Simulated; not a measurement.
The same path of a periodic cell of 13 atoms, Ag$_{12}$N (surface Ag(111), adsorbate N) was run twice with different band settings. Lost on the way: Ag9–N13. Made: Ag12–N13.

The calculation used DFT PBE, scalar-relativistic, plane waves, PAW. Settings: PAW set soft_1, cutoff 420 eV, k mesh 3x3x1, fermi-dirac smearing 0.05 eV, no spin polarisation.

Relaxed end points:

```xyz
13
Lattice="5.7841 0.0000 0.0000 2.8921 5.0092 0.0000 0.0000 0.0000 16.7227" Properties=species:S:1:pos:R:3
Ag 1.446 0.835 1.000
Ag 4.338 0.835 1.000
Ag 2.892 3.339 1.000
Ag 5.784 3.339 1.000
Ag -0.006 1.670 3.440
Ag 2.895 1.669 3.441
Ag 1.445 4.171 3.494
Ag 4.337 4.166 3.440
Ag -0.050 -0.032 5.874
Ag 2.938 -0.031 5.874
Ag 1.444 2.556 5.875
Ag 4.336 2.501 5.797
N 1.444 0.830 7.002
```

```xyz
13
Lattice="5.7841 0.0000 0.0000 2.8921 5.0092 0.0000 0.0000 0.0000 16.7227" Properties=species:S:1:pos:R:3
Ag 1.446 0.835 1.000
Ag 4.338 0.835 1.000
Ag 2.892 3.339 1.000
Ag 5.784 3.339 1.000
Ag -0.001 1.661 3.440
Ag 2.891 1.667 3.494
Ag 1.449 4.174 3.441
Ag 4.332 4.174 3.440
Ag -0.002 -0.003 5.797
Ag 2.890 0.051 5.875
Ag 1.492 2.473 5.874
Ag 4.288 2.473 5.874
N 2.890 -1.674 7.002
```

Common settings: climbing image yes; force threshold 0.05 eV/Å; end points relaxed; atoms held 1 to 4.

| run | movable images | spring | optimiser | start path | iteration limit |
| --- | --- | --- | --- | --- | --- |
| 1 | 5 | 2.0 eV/Å² | quadratic models (default) | straight line | 66 |
| 2 | 3 | 0.05 eV/Å² | fire | default | 50 |

(1) What does each run give, and how far can it be trusted?

Results:

(1) Run 1: converged after 12 iterations, highest image 0.308 eV above the first end. The profile has 2 maxima (images 2, 5) with wells between them (image 3): this band takes more than one step, which may be the mechanism or a detour left from its start path. By the program's own check the climbing image is a first-order saddle point (lowest curvatures found: -1.93 and 0.09 eV/Å²).
Run 2: converged after 40 iterations, highest image 0.312 eV above the first end. The profile has 2 maxima (images 1, 3) with wells between them (image 2): this band takes more than one step, which may be the mechanism or a detour left from its start path. The order of the stationary point at the top wasn't checked.
Limits of this set-up: coarse k mesh, thin slab, slab without dipole correction, odd electron count without spin.

Wall times with 13 atoms in the input: PBE relaxation, 29 s; PBE path search (2 runs), 12 min each. They ran on 4 threads of Intel Xeon Platinum 8488C (Sapphire Rapids). Launch command: `dft run input.yaml --threads 4 --pin off --max-ram 10240MiB --backend cpu --events-out ev --progress --plain --runs-dir out`. This isn't a like-for-like benchmark. The hosts were shared, and the program was a development build.
